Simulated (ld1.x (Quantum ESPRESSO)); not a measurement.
# Hg: ultrasoft pseudisation with PBE, scalar-relativistic reference atom.

ld1.x (Quantum ESPRESSO) 7.5 was run on this input:

```
&input
   title='Hg', zed=80., rel=1, dft='PBE', iswitch=3,
   config='[Xe] 4f14 5d10 6s1.5 6p0',
   nld=3, rlderiv=2.35, eminld=-3.0, emaxld=5.0, deld=0.02
 /
 &inputp
   pseudotype=3, tm=.true., lloc=-1, rcloc=1.70,
   nlcc=.true., new_core_ps=.true., rcore=0.80,
   which_augfun='PSQ', rmatch_augfun_nc=.true.,
   file_pseudopw='Hg.UPF', file_wfcaegen='ae.wfc', file_wfcncgen='nc.wfc', file_beta='beta', file_chi='chi', file_wfcusgen='us.wfc'
 /
6
6S  1  0   1.50   0.00  1.55  1.85  0.0
6S  1  0   0.00   0.85  1.55  1.85  0.0
6P  2  1   0.00   0.00  1.70  2.15  0.0
6P  2  1   0.00   0.65  1.70  2.15  0.0
5D  3  2  10.00   0.00  1.15  1.60  0.0
5D  3  2   0.00  -0.10  1.15  1.60  0.0
 &test
   configts(1)='5d10 6s1.5 6p0'
 /
```

Command:

```bash
ld1.x < Hg.in > Hg.out
```

Resulting log (shortened: banner, matrices, multipoles, cross overlaps and the repeated all-electron block are left out):

```
[... start of the log left out ...]
      Matching radius rcloc =   1.7000

      Local pseudo, rcloc= 1.721 Estimated cut-off energy=     8.46 Ry

      Computing core charge for nlcc:

       r > 0.80 : true rho core
      Core charge pseudized with two Bessel functions
      Integrated core pseudo-charge :  27.08
      Wfc-us  6S rcutus= 1.855  Estimated cut-off energy=    34.92 Ry
      Wfc-us  6S rcutus= 1.855  Estimated cut-off energy=    13.87 Ry
      Wfc-us  6P rcutus= 2.155  Estimated cut-off energy=    14.89 Ry
      Wfc-us  6P rcutus= 2.155  Estimated cut-off energy=    15.90 Ry
      Wfc-us  5D rcutus= 1.597  Estimated cut-off energy=    45.26 Ry
      Wfc-us  5D rcutus= 1.597  Estimated cut-off energy=    48.85 Ry

     Q pseudized with Bessel functions
     Expected ecutrho=     354.4646 due to l1=  2   l2=  2

       Warning: n=1, l=0 expected 0 nodes, found 1
       Setting wfc to zero for this iteration
       (This warning will only be printed once per wavefunction)

       Zero norm: self consistency problem; state:  2 (l=  0, j=0.0)

     ------------------- End of pseudopotential generation -------------------

     Computing logarithmic derivative in   2.33788
       Zero norm: self consistency problem; state:  2 (l=  0, j=0.0)

 %%%%%%%%%%%%%%%%%%%%%%%%%%%%%%%%%%%%%%%%%%%%%%%%%%%%%%%%%%%%%%%%%%%%%%%%%%%%%%
     Error in routine chargeps (1):
     negative rho
 %%%%%%%%%%%%%%%%%%%%%%%%%%%%%%%%%%%%%%%%%%%%%%%%%%%%%%%%%%%%%%%%%%%%%%%%%%%%%%

     stopping ...
```

The run stopped because the pseudo-density turned negative during the self-consistent test, most likely because a state had been found with a wrong node count and its wave set to zero before.

The run took about 0.48 s on one core of a shared server CPU.
